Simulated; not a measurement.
Problem. Species: Th16+. Configuration: [Xe] 4f14 5d6 (the NIST ground configuration). All-electron calculation, Dirac Kohn-Sham, PBE, spin-unpolarised, spherical densities, point nucleus; open shells are shared between the two j in proportion to 2j + 1. Program: a radial shooting solver on a logarithmic mesh with Libxc functionals. Some entries of the table are withheld. Estimate them.

orbital  occ.  eigenvalue (hartree)  <r^2> (bohr^2)  r(max) (bohr)
1s1/2       2             -4046.736       0.0002780       0.008434
2s1/2       2             -758.4586        0.004112        0.05015
2p1/2       2             -731.0718        0.002848        0.03601
2p3/2       4             -604.8233        0.004017        0.04469
3s1/2       2             -198.0959             (1)         0.1414
3p1/2       2             -185.7013         0.02395         0.1311
3p3/2       4             -156.7659         0.03011         0.1484
3d3/2       4             -137.0661         0.02265         0.1143
3d5/2       6             -131.1293         0.02430         0.1190
4s1/2       2             -57.70909          0.1238         0.3151
4p1/2       2                   (2)          0.1238         0.3113
4p3/2       4                   (3)          0.1517         0.3451
4d3/2       4             -35.82920          0.1518            (4)
4d5/2       6             -34.44080          0.1607            (5)
4f5/2       6             -22.82771             (6)         0.2932
4f7/2       8             -22.47092             (7)         0.2975
5s1/2       2             -20.49613          0.5193         0.6540
5p1/2       2             -18.33094             (8)         0.6728
5p3/2       4             -16.46813             (9)         0.7390
5d3/2     2.4             -13.18877          0.7946         0.7904
5d5/2     3.6             -12.88020          0.8318         0.8101

Solution. 
(1) 3s1/2 <r^2> (bohr^2): 0.02659
(2) 4p1/2 eigenvalue (hartree): -52.16708
(3) 4p3/2 eigenvalue (hartree): -44.68161
(4) 4d3/2 r(max) (bohr): 0.3332
(5) 4d5/2 r(max) (bohr): 0.3429
(6) 4f5/2 <r^2> (bohr^2): 0.1557
(7) 4f7/2 <r^2> (bohr^2): 0.1601
(8) 5p1/2 <r^2> (bohr^2): 0.5595
(9) 5p3/2 <r^2> (bohr^2): 0.6690

Run time: the calculation behind this took 0.16 s of wall time on one thread (processor not recorded).
